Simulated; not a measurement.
The numbers below are computed, except where a source is named.
Q: These are the eigenvalues of the occupied orbitals of an atom or ion with whole-number occupations (hartree). Level of theory: scalar-relativistic Kohn-Sham, SCAN, spin-polarised, spherical densities, finite nucleus; meta-GGA in the generalised Kohn-Sham scheme; Fermi nuclear charge, rms radius of each element as measured or else 0.836 A^(1/3) + 0.57 fm (a radial shooting solver on a logarithmic mesh with Libxc functionals).

| orbital | eigenvalue |
|---|---|
| 1s up | -5377.228 |
| 1s down | -5377.218 |
| 2s up | -1243.253 |
| 2s down | -1242.859 |
| 2p up | -1053.820 |
| 2p down | -1053.472 |
| 3s up | -484.1442 |
| 3s down | -483.6362 |
| 3p up | -430.2005 |
| 3p down | -429.7211 |
| 3d up | -395.1941 |

Which element is it, and in what charge state? The configuration may be excited. Open shells, if any, are filled with parallel spins first.

A: Z = 99, einsteinium, charge +80: Es80+ in [Ar] 3d1. The list shows which subshells hold electrons but not how many an open one holds; the 1s level, -5377.2 hartree, gives Z - s = 103.7 by -(Z - s)^2/2, which with screening and relativity narrows Z to a few neighbours, and the depths of the outer levels then fix element, charge and occupations together.

Cost: the run behind this took 0.18 s of wall time on one thread (processor not recorded).
